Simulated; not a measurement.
Reactions of CH₁₀AlNSi₂ (`[CH3][AlH][N]([SiH3])[SiH3]`).

Gas-phase electronic energies from the program, PBE0-D4/def2-TZVP geometries. CBS: MP2 limit from def2 TZ/QZ plus the TZ coupled-cluster correction, frozen cores. This one scheme is used for every species. def2 core potentials past Kr. For Br, Ge, I, In, Sn outer-core shells are correlated without core-valence functions, which leaves a few kJ/mol of doubt a bond. Scalar relativity is left out up to krypton. One conformer a species, not always the lowest.

```
                                                                                                     reaction  CCSD(T)/CBS(def2) (kJ/mol)
                    `[CH3][AlH][N]([SiH3])[SiH3]` + `O[SiH](F)F` → `[CH3][AlH][O][SiH](F)F` + `[SiH3]N[SiH3]`                           ?
                             `[CH3][AlH][N]([SiH3])[SiH3]` + `FCCCl` → `[AlH2][N]([SiH3])[SiH3]` + `CC(Cl)CF`                          31
                              `[CH3][AlH][N]([SiH3])[SiH3]` + `[SnH4]` → `[CH3][AlH][SnH3]` + `[SiH3]N[SiH3]`                          63
                     `[CH3][AlH][N]([SiH3])[SiH3]` + `BN[SiH2]F` → `BN(C)[SiH2]F` + `[AlH2][N]([SiH3])[SiH3]`                          81
                                  `[CH3][AlH][N]([SiH3])[SiH3]` + `FCS` → `[CH3][AlH][S]CF` + `[SiH3]N[SiH3]`                          -6
                      `[CH3][AlH][N]([SiH3])[SiH3]` + `C[SiH2]F` → `[CH3][AlH][CH2][SiH2]F` + `[SiH3]N[SiH3]`                          96
    `[CH3][AlH][N]([SiH3])[SiH3]` + `[Cl][In]([Cl])[I]` → `[CH3][AlH][I]` + `[SiH3][N]([SiH3])[In]([Cl])[Cl]`                           ?
          `[CH3][AlH][N]([SiH3])[SiH3]` + `CO[SiH2][GeH3]` → `CO[SiH2][AlH][CH3]` + `[SiH3][N]([SiH3])[GeH3]`                         119
              `[CH3][AlH][N]([SiH3])[SiH3]` + `[NH2][SnH2][OH]` → `[CH3][AlH][SnH2][OH]` + `NN([SiH3])[SiH3]`                           ?
`[CH3][AlH][N]([SiH3])[SiH3]` + `[NH2][In]([SH])[Br]` → `[NH2][AlH][N]([SiH3])[SiH3]` + `[CH3][In]([SH])[Br]`                         -76
```

(1) Fill in the missing values. (An estimate is asked.)

Largest T1 diagnostic: 0.013, for `[SnH4]`.

Answers

(1) Computed: `[CH3][AlH][N]([SiH3])[SiH3]` + `O[SiH](F)F` → `[CH3][AlH][O][SiH](F)F` + `[SiH3]N[SiH3]`: -61.7 kJ/mol; `[CH3][AlH][N]([SiH3])[SiH3]` + `[Cl][In]([Cl])[I]` → `[CH3][AlH][I]` + `[SiH3][N]([SiH3])[In]([Cl])[Cl]`: +55.5 kJ/mol; `[CH3][AlH][N]([SiH3])[SiH3]` + `[NH2][SnH2][OH]` → `[CH3][AlH][SnH2][OH]` + `NN([SiH3])[SiH3]`: +249.9 kJ/mol.

Wall times of runs on species here (4 to 15 atoms): PBE0-D4/def2-TZVP relaxation (27 runs), 2.6 s to 2.6 min each on 2 to 4 threads, plus one NVIDIA H100 GPU for 2 of the runs; PBE0-D4/def2-TZVP vibrational analysis (18 runs), 22 s to 5 min each on 2 to 4 threads, plus one NVIDIA H100 GPU for one of the runs. They ran on various AMD EPYC, Arm Neoverse and Intel Xeon processors (where recorded). Some hosts and some GPUs were shared with other jobs. The program was a development build.
